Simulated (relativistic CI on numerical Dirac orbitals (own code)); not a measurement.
**Sensitivity of the levels of Bk³⁵⁺ to α and to the nuclear radius**

These numbers are calculated, not measured: Dirac-Coulomb-Breit CI, orbitals from a KLI potential per configuration, derivatives by finite differences, unscaled Slater integrals, QED left out (own radial code, finite nucleus).

CI space (outside the closed core [Kr] 4d10): 4f14.5s2, 4f14.5s.5p, 4f14.5s.5d, 4f14.5s.5f, 4f13.5s2.5p, 4f14.5p2, 4f13.5p3, 4f14.5d2, 4f13.5p.5d2. Double excitations out of closed p, d and f shells are left out; levels of such configurations are missing from the list, as are those of other unlisted configurations, and high levels can miss mixing partners.

With x = (α/α₀)² − 1 an excitation energy changes as ω = ω₀ + qx; K = 2q/ω₀ is the relative enhancement. Terms are leading LS components, so labels can repeat. The field-shift factor is F = δν/δ⟨r²⟩ for the transition from the lowest level.

Lowest level 4f14.5s2 1S_0.

```tsv
Level	ω₀ (cm⁻¹)	q (cm⁻¹)	K	F (GHz/fm²)
4f14.5s.5p 3P°_0	572116	153000	0.535	-5420
4f14.5s.5p 3P°_1	620176	168200	0.543	-5450
4f14.5p2 3P_0	1297536	338700	0.522	-10900
4f14.5s.5p 3P°_2	1414530	1.39e+06	1.97	-6290
4f14.5s.5p 1P°_1	1515498	1.369e+06	1.81	-6210
4f14.5p2 3P_1	2095307	1.554e+06	1.48	-11800
4f14.5p2 1D_2	2104708	1.551e+06	1.47	-11600
4f13.5s2.5p 3D_3	2236096	-1.763e+06	-1.58	1190
4f13.5s2.5p 3G_4	2240579	-1.763e+06	-1.57	1190
4f13.5s2.5p 3G_3	2363064	-1.649e+06	-1.4	1210
4f13.5s2.5p 3F_2	2374016	-1.611e+06	-1.36	1130
4f14.5s.5d 3D_1	2437014	1.44e+06	1.18	-6240
4f14.5s.5d 3D_2	2460167	1.421e+06	1.16	-6250
```

At this charge energies of transitions that change n are usually good to better than 1 %, and those within a shell (Δn = 0) to a few per cent.
